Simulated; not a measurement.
Computed order of ionisation of plutonium. At each step one electron was removed from each of the four highest sub-shells of the ion before, moves of one valence electron (up to charge 6) and mostly the configuration listed by NIST too were tried, and the lowest configuration was kept. Method: Dirac Kohn-Sham, PBE, spin-unpolarised, spherical densities, finite nucleus; Fermi nuclear charge, rms radius of each element as measured or else 0.836 A^(1/3) + 0.57 fm; computed with a radial shooting solver on a logarithmic mesh with Libxc functionals. Sub-shells are occupied by j as written (lower j first in brackets).

| species | lowest configuration found | NIST configuration | margin to the next tried (eV) | IE (eV) | NIST IE (eV) | kind |
|---|---|---|---|---|---|---|
| Pu | [Rn] 5f(5/2: 6, 7/2: 0) 7s2 | same | 1.634 | 6.301 | 6.026 | exp. |
| Pu+ | [Rn] 5f(5/2: 6, 7/2: 0) 7s1 | same | 0.965 | 11.666 | 11.5 | semi-emp. |
| Pu2+ | [Rn] 5f(5/2: 6, 7/2: 0) | same | 2.422 | 21.721 | 21.1 | semi-emp. |
| Pu3+ | [Rn] 5f(5/2: 5, 7/2: 0) | same | 6.436 | 35.757 | 35.0 | semi-emp. |
| Pu4+ | [Rn] 5f(5/2: 4, 7/2: 0) | same | 10.431 | 51.253 | 49 | theory |
| Pu5+ | [Rn] 5f(5/2: 3, 7/2: 0) | same | 12.759 | 67.962 | 80 | theory |
| Pu6+ | [Rn] 5f(5/2: 2, 7/2: 0) | [Hg] 5f(5/2: 3, 7/2: 0) 6p(1/2: 2, 3/2: 3) lies 10.114 eV higher | 10.114 | 85.733 | 95 | theory |
| Pu7+ | [Rn] 5f(5/2: 1, 7/2: 0) | differs (not computed) | 7.144 | 104.46 | 109 | theory |
| Pu8+ | [Rn] | differs (not computed) | 3.886 | 124.43 | 124 | theory |
| Pu9+ | [Hg] 6p(1/2: 2, 3/2: 3) | differs (not computed) | 15.822 | 139.10 | 139 | theory |
| Pu10+ | [Hg] 6p(1/2: 2, 3/2: 2) | differs (not computed) | 16.475 | 154.04 | 159 | theory |
| Pu11+ | [Hg] 6p(1/2: 2, 3/2: 1) | differs (not computed) | 17.145 | 169.23 | 179 | theory |
| Pu12+ | [Hg] 6p(1/2: 2, 3/2: 0) | same | 17.829 | 203.20 | 200 | theory |
| Pu13+ | [Hg] 6p(1/2: 1, 3/2: 0) | same | 24.474 | 220.35 | 219 | theory |

Reference values: NIST Atomic Spectra Database (exp. = measured, semi-emp. = semi-empirical, theory = theoretical value adopted there). Spin polarisation and multiplet splitting are left out, so open shells lie too high by an amount that depends on their filling. Tried without a valid solution: [Rn] 5f(5/2: 6, 7/2: 1) 7s1.

Beside tabulated values, note that spin-unpolarised runs miss the spin-polarisation part of the exchange energy of open shells.

Run times: 15 timed runs behind this took 0.12 to 2.5 s of wall time each (median 0.14 s), on one thread (processor not recorded).
